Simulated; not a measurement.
Results of a calculation; reference values are marked as such.
All-electron atom: Tl2+ in [Xe] 4f14 5d10 6s1. Code: a radial shooting solver on a logarithmic mesh with Libxc functionals. Model: Dirac Kohn-Sham, BLYP, spin-unpolarised, spherical densities, finite nucleus; Fermi nuclear charge, rms radius 5.4759 fm.

Radial electron density D(r) = 4 pi r^2 rho(r):

| r (bohr) | D(r) (e/bohr) |
|---|---|
| 0.001754 | 26.32 |
| 0.002041 | 32.10 |
| 0.002358 | 38.48 |
| 0.002745 | 46.19 |
| 0.003195 | 54.87 |
| 0.00369 | 63.89 |
| 0.004296 | 74.02 |
| 0.004961 | 83.88 |
| 0.005776 | 94.06 |
| 0.006724 | 103.3 |
| 0.007765 | 110.6 |
| 0.00904 | 116.0 |
| 0.01044 | 118.4 |
| 0.01215 | 117.9 |
| 0.01415 | 114.7 |
| 0.01634 | 110.3 |
| 0.01902 | 106.1 |
| 0.02197 | 104.7 |
| 0.02558 | 107.9 |
| 0.02978 | 116.5 |
| 0.03439 | 128.6 |
| 0.04003 | 141.8 |
| 0.04623 | 150.2 |
| 0.05382 | 150.7 |
| 0.06266 | 142.1 |
| 0.07236 | 129.8 |
| 0.08424 | 120.6 |
| 0.09807 | 121.7 |
| 0.1133 | 131.5 |
| 0.1319 | 141.5 |
| 0.1523 | 139.6 |
| 0.1773 | 121.7 |
| 0.2064 | 96.80 |
| 0.2383 | 81.54 |
| 0.2775 | 81.90 |
| 0.3204 | 90.87 |
| 0.373 | 94.22 |
| 0.4343 | 82.86 |
| 0.5015 | 62.98 |
| 0.5839 | 43.10 |
| 0.6743 | 31.46 |
| 0.785 | 26.05 |
| 0.9139 | 23.20 |
| 1.055 | 19.84 |
| 1.229 | 15.22 |
| 1.419 | 10.78 |
| 1.652 | 6.898 |
| 1.923 | 4.114 |
| 2.221 | 2.357 |
| 2.586 | 1.198 |
| 2.986 | 0.5659 |
| 3.476 | 0.2210 |
| 4.047 | 0.07106 |
| 4.674 | 0.01933 |
| 5.441 | 0.003676 |
| 6.283 | 0.0005596 |

D(r) has 4 maxima, at r = 0.0110, 0.0501, 0.139, 0.358 bohr, and minima at 0.0216, 0.0898, 0.256 bohr, inside which lie 2.03, 11.07, 30.12 electrons.

Cost: the run behind this needed 0.18 s on one thread (processor not recorded).
